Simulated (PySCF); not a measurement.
(OMe)3Hf-NH-SiH3, C3H13HfNO3Si (singlet state).
Bonds: Hf1–O2, Hf1–O4, Hf1–O6, Hf1–N8, O2–C3, O4–C5, O6–C7, N8–Si9. Hydrogens: H10, H11, H12 on C3; H13, H14, H15 on C5; H16, H17, H18 on C7; H19 on N8; H20, H21, H22 on Si9.

The closed-shell ground state was solved at several levels (PySCF, density fitting, gas phase). Isolated species at its PBE0-D3(BJ)/def2-SVP geometry, gas phase. Atoms past krypton carry effective core potentials; spin–orbit coupling is left out.

```
                             level  basis functions  total energy (Eh)  HOMO (eV)  LUMO (eV)  gap (eV)  dipole (D)
               CAM-B3LYP/def2-SVPD              312          -739.7325      -8.42       0.53      8.95        1.71
wB97X-D/pcSseg-1 (def2-TZVP on Hf)              248          -740.1614      -8.84       1.79     10.63        1.85
```

Question: Estimate the row for PBE0/pcSseg-1 (def2-TZVP on Hf), a basis of 248 functions; the other rows only guide the guess.

Answer: Total energy -739.6673 Eh, HOMO -6.98 eV, LUMO 0.10 eV, gap 7.08 eV, dipole 1.84 D.

Question: Over all these levels, which gives the widest orbital gap and which the narrowest?

Answer: wB97X-D/pcSseg-1 (def2-TZVP on Hf) (range-separated hybrid) has the widest, 10.63 eV, and PBE0/pcSseg-1 (def2-TZVP on Hf) (global hybrid, 25 % exact exchange) the narrowest, 7.08 eV. The two share the basis. From the narrowest to the widest the HOMO moves by -1.86 eV and the LUMO by +1.69 eV.

Question: How far do the dipole and the HOMO energy spread over the levels?

Answer: The dipole runs from 1.71 to 1.85 D (mean 1.80 D) and the HOMO from -8.84 to -6.98 eV.

Note: wB97X-D ran without an empirical dispersion term, which enters the total energy and its gradient alone.

Wall time of the runs with 22 atoms in the input: PBE0/pcSseg-1 Hf:def2-TZVP NMR shielding, 94 s; wB97X-D/pcSseg-1 Hf:def2-TZVP NMR shielding, 98 s; TDDFT CAM-B3LYP/def2-SVPD, 3.8 min. They ran on one thread of Arm Neoverse V1. This isn't a like-for-like benchmark. The hosts were shared with other jobs, which can slow a run.
